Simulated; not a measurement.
# Correcting a cheap level on molecular compounds of S

The atomisation energy (no zero-point term) in kJ/mol of 7 molecular compounds of S: x at wB97X-V/def2-TZVPP, y at CCSD(T)/CBS estimate. Shapes, held fixed at every level: PBE0-D4/def2-TZVP. Flexible molecules stand in one conformer, not always the lowest. Programs: an electronic-structure code.

| molecule | x (kJ/mol) | y (kJ/mol) |
| --- | --- | --- |
| C2H6S2 (dimethyl disulfide) | 3499 | 3484 |
| C3H6S ((methylthio)ethene) | 3840 | 3833 |
| C3H8S (2-propanethiol) | 4470 | 4462 |
| C2H8S2Si (SMILES C[SiH2]SSC) | 4493 | ? |
| C3H8S2 (methyl ethyl disulfide) | 4738 | 4721 |
| C2H7BO2S (SMILES CCSB(O)O) | 5265 | 5259 |
| C2H8O3SSi (SMILES CCS[Si](O)(O)O) | 5971 | 5984 |

Task: Fit y = c + s·x to the known rows and predict y for C2H8S2Si.

Result: 
1. Means of the 6 rows: x = 4630.50, y = 4623.8.
2. Σ(Δx)² = 4142030, Σ(Δx·Δy) = 4177612, so the slope is 4177612/4142030 = 1.0086.
3. Intercept: 4623.8 − (1.0086) × 4630.50 = -46.5. The largest residual of the fit is 11.
4. C2H8S2Si: -46.5 + 1.0086 × 4493 = 4485 kJ/mol.

CCSD(T)/CBS estimate gives 4471 kJ/mol, so the prediction is off by +14 kJ/mol, more than the largest residual. Uncorrected, wB97X-V/def2-TZVPP misses C2H8S2Si by +22 kJ/mol, and the other rows by 11 on average. The line removes about 35 % of this miss. Left out in turn, the other rows are missed by 9 kJ/mol on average, hardly better than no correction. The CBS estimate extrapolates MP2 from def2-TZVPP and def2-QZVPP and adds CCSD(T) − MP2 in the triple-zeta set, cores frozen.

Cost: 21 timed runs behind this (inputs of 10 to 15 atoms) took 4.1 s to 4.4 min of wall time each (median 17 s), on 2 to 4 threads of AMD EPYC 7R13 or Intel Xeon 6975P-C (where recorded), plus one NVIDIA H100 GPU for 9 of the runs. Some hosts and some GPUs were shared, so the times are rough. The program was a development build.
